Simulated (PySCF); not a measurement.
Input for PySCF:
```python
from pyscf import gto, scf, cc

mol = gto.Mole()
mol.atom = '''
    O    -1.06017647   -0.42035133   -0.00039719
    C     0.00193940    0.63730099   -0.02155352
    O     1.13549551    0.10277181    0.01219052
    H    -0.61418871   -1.28316976    0.03497448
'''
mol.basis = 'def2-svp'
mol.charge = -1
mol.verbose = 4
mol.build()

mf = scf.RHF(mol)
mf.kernel()

mycc = cc.CCSD(mf)
mycc.level_shift = 0.2
mycc.kernel()
et = mycc.ccsd_t()
print('E(CCSD(T)) = %.10f' % (mycc.e_tot + et))
mf.analyze()
```

**Question.** What coupled-cluster correlation energy (without the perturbative part) does PySCF with CCSD(T)/def2-SVP give?

**Answer.** -0.5151 Eh

**Question.** Give the total energy at the level CCSD(T)/def2-SVP.

**Answer.** -188.4983 Eh

**Question.** Give the T1 diagnostic at the level CCSD(T)/def2-SVP.

**Answer.** 0.018

**Question.** Estimate the MP2 correlation energy that CCSD(T)/def2-SVP returns for this input.

**Answer.** -0.5040 Eh

**Question.** What nuclear repulsion energy does CCSD(T)/def2-SVP give?

**Answer.** 60.0348 Eh
